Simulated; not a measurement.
Reaction (redistribution): `[CH3][AlH][SnH2][SiH3]` + `[AlH2][SiH2][SiH3]` → `[SiH3][SnH2][SiH3]` + `[CH3][AlH][SiH2][AlH2]`

Calculated with an electronic-structure code (gas phase, PBE0-D4/def2-TZVP geometries, no zero-point term in ΔE). CCSD(T)/CBS adds triple-zeta CCSD(T) − MP2 to the extrapolated MP2 energy (def2 sets, frozen cores). DFT in def2-TZVPP. Elements past krypton have def2 core potentials. For Sn outer-core shells are correlated without core-valence functions, which leaves a few kJ/mol of doubt a bond. One conformer a species, not always the lowest.

| level | ΔE (kcal/mol) | difference from CCSD(T)/CBS |
| --- | --- | --- |
| PBE0-D4 | 1.5 | -0.5 |
| PBE | 1.0 | -1.0 |
| PBE0 | 1.4 | -0.6 |
| MP2/def2-TZVPP | 2.1 | 0.1 |
| SCS-MP2/def2-TZVPP | 2.3 | 0.3 |
| CCSD/def2-TZVPP | 2.0 | 0.0 |
| CCSD(T)/def2-TZVPP | 1.8 | -0.2 |
| MP2/def2-QZVPP | 2.2 | 0.2 |
| SCS-MP2/def2-QZVPP | 2.4 | 0.4 |
| CCSD/CBS(def2) | 2.2 | 0.2 |
| CCSD(T)/CBS | 2.0 | 0 |

Largest T1 diagnostic among the species: 0.013.

CCSD(T)/CBS has its own doubt, a few kJ/mol and more with outer-core shells, so smaller differences from it don't rank the levels.

Wall times of runs on species here (10 to 13 atoms): PBE0-D4/def2-TZVPP single point (4 runs), 2 to 4.6 s each; PBE0-D4/def2-TZVP vibrational analysis (2 runs), 85 to 96 s each. They ran on 2 to 4 threads of various Arm Neoverse and Intel Xeon processors (where recorded). Some hosts were shared with other jobs. The program was a development build.
